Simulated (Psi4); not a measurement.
C3H11FInN, singlet, at the geometry of the source list (core potentials on In); PBE0/def2-SVP run with Psi4.

Input for Psi4:
```
memory 2 GB

molecule mol {
0 1
In   -1.424500    0.403700    1.525300
H    -0.682700   -0.173800    2.926600
H    -2.878900   -0.144100    0.871100
F    -1.208900    2.339800    1.311900
C     1.069600   -1.083000    0.354500
N     0.143500   -0.083600   -0.151500
C     0.862800    1.133300   -0.499200
C    -0.576300   -0.587900   -1.308700
H     1.834100   -1.342400   -0.387200
H     0.514700   -1.982300    0.630100
H     1.556400   -0.693900    1.251000
H     0.146500    1.887900   -0.823600
H     1.599700    0.956100   -1.291700
H     1.366400    1.514900    0.389600
H     0.102400   -0.834400   -2.135600
H    -1.136500   -1.481600   -1.023100
H    -1.288300    0.171100   -1.639500
}

set {
  basis def2-svp
  reference rks
}

energy('pbe0')
print_variables()
```

It wrote (shortened):

```
   => Loading Basis Set <=

    Name: DEF2-SVP
    Role: ORBITAL
    Keyword: BASIS

    !!!  WARNING: ECP capability is in beta. Please check occupations closely.  !!!

         ---------------------------------------------------------
                                   SCF
               by Justin Turney, Rob Parrish, Andy Simmonett
                          and Daniel G. A. Smith
                              RKS Reference
         ---------------------------------------------------------

  ==> Geometry <==

    Molecular point group: c1
    Full point group: C1

    Geometry (in Angstrom), charge = 0, multiplicity = 1:

       Center              X                  Y                   Z               Mass
    ------------   -----------------  -----------------  -----------------  -----------------
         IN          -0.566911383691    -0.012103881354     0.605348381031   114.903878776000
         H            0.174888616309    -0.589603881354     2.006648381031     1.007825032230
         H           -2.021311383691    -0.559903881354    -0.048851618969     1.007825032230
         F           -0.351311383691     1.923996118646     0.391948381031    18.998403162730
         C            1.927188616309    -1.498803881354    -0.565451618969    12.000000000000
         N            1.001088616309    -0.499403881354    -1.071451618969    14.003074004430
         C            1.720388616309     0.717496118646    -1.419151618969    12.000000000000
         C            0.281288616309    -1.003703881354    -2.228651618969    12.000000000000
         H            2.691688616309    -1.758203881354    -1.307151618969     1.007825032230
         H            1.372288616309    -2.398103881354    -0.289851618969     1.007825032230
         H            2.413988616309    -1.109703881354     0.331048381031     1.007825032230
         H            1.004088616309     1.472096118646    -1.743551618969     1.007825032230
         H            2.457288616309     0.540296118646    -2.211651618969     1.007825032230
         H            2.223988616309     1.099096118646    -0.530351618969     1.007825032230
         H            0.959988616309    -1.250203881354    -3.055551618969     1.007825032230
         H           -0.278911383691    -1.897403881354    -1.943051618969     1.007825032230
         H           -0.430711383691    -0.244703881354    -2.559451618969     1.007825032230

  Running in c1 symmetry.

  Rotational constants: A =      0.10070  B =      0.04481  C =      0.03891 [cm^-1]
  Rotational constants: A =   3018.99082  B =   1343.29952  C =   1166.34605 [MHz]
  Nuclear repulsion =  387.561906281233121

  Charge       = 0
  Multiplicity = 1
  Electrons    = 66
  Nalpha       = 33
  Nbeta        = 33

  ==> Algorithm <==

  SCF Algorithm Type is DF.
  DIIS enabled.
  MOM disabled.
  Fractional occupation disabled.
  Guess Type is SAD.
  Energy threshold   = 1.00e-06
  Density threshold  = 1.00e-06
  Integral threshold = 1.00e-12

  ==> Primary Basis <==

  Basis Set: DEF2-SVP
    Blend: DEF2-SVP
    Number of shells: 73
    Number of basis functions: 151
    Number of Cartesian functions: 158
    Spherical Harmonics?: true
    Max angular momentum: 2

  Core potential: DEF2-SVP
    Number of shells: 4
    Number of ECP primitives: 18
    Number of ECP core electrons: 28
    Max angular momentum: 3

  ==> DFT Potential <==

   => LibXC <=

    Version 7.1.2
    S. Lehtola, C. Steigemann, M. J. T. Oliveira, and M. A. L. Marques,  SoftwareX 7, 1–5 (2018) (10.1016/j.softx.2017.11.002)

   => Composite Functional: PBE0 <=

    PBE0 Hyb-GGA Exchange-Correlation Functional

    C. Adamo and V. Barone,  J. Chem. Phys. 110, 6158 (1999) (10.1063/1.478522)
    M. Ernzerhof and G. E. Scuseria,  J. Chem. Phys. 110, 5029 (1999) (10.1063/1.478401)

    Deriv               =              1
    GGA                 =           TRUE
    Meta                =          FALSE

    Exchange Hybrid     =           TRUE
    MP2 Hybrid          =          FALSE

   => Exchange Functionals <=

    0.7500   Perdew, Burke & Ernzerhof

   => Exact (HF) Exchange <=

    0.2500               HF

   => Correlation Functionals <=

    1.0000   Perdew, Burke & Ernzerhof

   => LibXC Density Thresholds  <==

    XC_HYB_GGA_XC_PBEH:  1.00E-15

   => Molecular Quadrature <=

    Radial Scheme          =       TREUTLER
    Pruning Scheme         =           NONE
    Nuclear Scheme         =       TREUTLER

    Blocking Scheme        =         OCTREE
    BS radius alpha        =              1
    Pruning alpha          =              1
    Radial Points          =             75
    Spherical Points       =            302
    Total Points           =         359595
    Total Blocks           =           2650
    Max Points             =            256
    Max Functions          =            149
    Weights Tolerance      =       1.00E-15

   => Loading Basis Set <=

    Name: (DEF2-SVP AUX)
    Role: JKFIT
    Keyword: DF_BASIS_SCF

  ==> Integral Setup <==

  SCF_SUBTYPE=INCORE selected. In-core MEM_DF algorithm will be used.
  Using in-core AOs.

  ==> MemDFJK: Density-Fitted J/K Matrices <==

    J tasked:                   Yes
    K tasked:                   Yes
    wK tasked:                   No
    Algorithm:                 Core
    Schwarz Cutoff:           1E-12
    Mask sparsity (%):       2.8244
    Fitting Condition:        1E-10

   => Auxiliary Basis Set <=

  Basis Set: (DEF2-SVP AUX)
    Blend: DEF2-UNIVERSAL-JKFIT
    Number of shells: 237
    Number of basis functions: 795
    Number of Cartesian functions: 982
    Spherical Harmonics?: true
    Max angular momentum: 5

  Minimum eigenvalue in the overlap matrix is 6.7819039684E-03.
  Reciprocal condition number of the overlap matrix is 9.5626847923E-04.
    Using symmetric orthogonalization.

  ==> Pre-Iterations <==

  SCF Guess: Superposition of Atomic Densities via on-the-fly atomic UHF (no occupation information).

   -------------------------
    Irrep   Nso     Nmo
   -------------------------
     A        151     151
   -------------------------
    Total     151     151
   -------------------------

  ==> Iterations <==

                           Total Energy        Delta E     RMS |[F,P]|

   @DF-RKS iter SAD:  -463.78182504010999   -4.63782e+02   0.00000e+00
   @DF-RKS iter   1:  -464.79477119363997   -1.01295e+00   5.68742e-03 ADIIS/DIIS
   @DF-RKS iter   2:  -464.57647345209097    2.18298e-01   7.63048e-03 ADIIS/DIIS
   @DF-RKS iter   3:  -465.13989700009409   -5.63424e-01   1.35764e-03 ADIIS/DIIS
   @DF-RKS iter   4:  -465.15579681047120   -1.58998e-02   2.80067e-04 ADIIS/DIIS
   @DF-RKS iter   5:  -465.15649986943168   -7.03059e-04   9.37614e-05 DIIS
   @DF-RKS iter   6:  -465.15657790417259   -7.80347e-05   3.95381e-05 DIIS
   @DF-RKS iter   7:  -465.15659164862592   -1.37445e-05   5.60918e-06 DIIS
   @DF-RKS iter   8:  -465.15659197343683   -3.24811e-07   1.20920e-06 DIIS
   @DF-RKS iter   9:  -465.15659199171785   -1.82810e-08   1.40372e-07 DIIS
  Energy and wave function converged.

  ==> Post-Iterations <==

   Electrons on quadrature grid:
      Ntotal   =   65.9998306895 ; deviation = -1.693e-04

    Orbital Energies [Eh]
    ---------------------

    Doubly Occupied:

[...]
    Virtual:

[...]
     151A     61.208126

    Final Occupation by Irrep:
              A
    DOCC [    33 ]
    NA   [    33 ]
    NB   [    33 ]

  @DF-RKS Final Energy:  -465.15659199171785

   => Energetics <=

    Nuclear Repulsion Energy =            387.5619062812331208
    One-Electron Energy =               -1481.1572283945965864
    Two-Electron Energy =                 669.6878039419273136
    DFT Exchange-Correlation Energy =     -41.2490738202817369
    Empirical Dispersion Energy =           0.0000000000000000
    VV10 Nonlocal Energy =                  0.0000000000000000
    Total Energy =                       -465.1565919917178462

Computation Completed

Properties will be evaluated at   0.000000,   0.000000,   0.000000 [a0]

Properties computed using the SCF density matrix

 Multipole Moments:

 ------------------------------------------------------------------------------------
     Multipole            Electronic (a.u.)      Nuclear  (a.u.)        Total (a.u.)
 ------------------------------------------------------------------------------------

 L = 1.  Multiply by 2.5417464519 to convert [e a0] to [Debye]
 Dipole X            :        -48.1019781           49.2862280            1.1842499
 Dipole Y            :          5.8620041           -7.2574104           -1.3954062
 Dipole Z            :         51.4237820          -52.7074981           -1.2837162
 Magnitude           :                                                    2.2355164

 ------------------------------------------------------------------------------------

  Variable Map:
  ----------------------------------------------------------------------------
[...]
  Array Variable Map:
  ----------------------------------------------------------------------------
[...]
[...]
```
